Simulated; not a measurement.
Fractional charge and spin in the 6s shell of berkelium: the spin-up occupation runs from 0 to 1 and the spin-down occupation from 0 to 1; the fullest corner is Bk3+, [Xe] 4f14 5d10 5f(up 4, down 4) 6p6 6s(up 1, down 1). Calculated with a radial shooting solver on a logarithmic mesh with Libxc functionals: scalar-relativistic Kohn-Sham, BLYP, spin-polarised, spherical densities, point nucleus. Energy (eV) minus the two flat planes that join the four corners (they meet along the diagonal where the two added fractions sum to one electron); zero is where a piecewise linear energy would lie.

\begin{tabular}{lrrrrr}
down \ up & 0 & 0.25 & 0.5 & 0.75 & 1 \\ \hline
0 & 0.000 & -1.403 & -1.865 & -1.394 & 0.000 \\
0.25 & -1.403 & -1.813 & -1.293 & 0.151 & -1.341 \\
0.5 & -1.865 & -1.293 & 0.201 & -1.242 & -1.781 \\
0.75 & -1.394 & 0.151 & -1.242 & -1.732 & -1.330 \\
1 & 0.000 & -1.341 & -1.781 & -1.330 & 0.000 \\
\end{tabular}

Corners above the fullest one (they belong to Bk4+ and the next ion): (up 1, down 0) 89.257 eV, (up 0, down 1) 89.257 eV, (up 0, down 0) 193.91 eV. With half an added electron in each spin the energy lies 0.201 eV from the planes, and with half an added electron in spin up alone -1.865 eV. The planes are only a guide here: the flat-plane condition holds for ground states with one frontier orbital, while this shell lies below other occupied shells, so the corners above the fullest one are inner-hole states and not the ground states of those ions.

Run times: 15 timed runs behind this needed 0.42 to 0.55 s of wall time each (median 0.52 s), on one thread (processor not recorded).
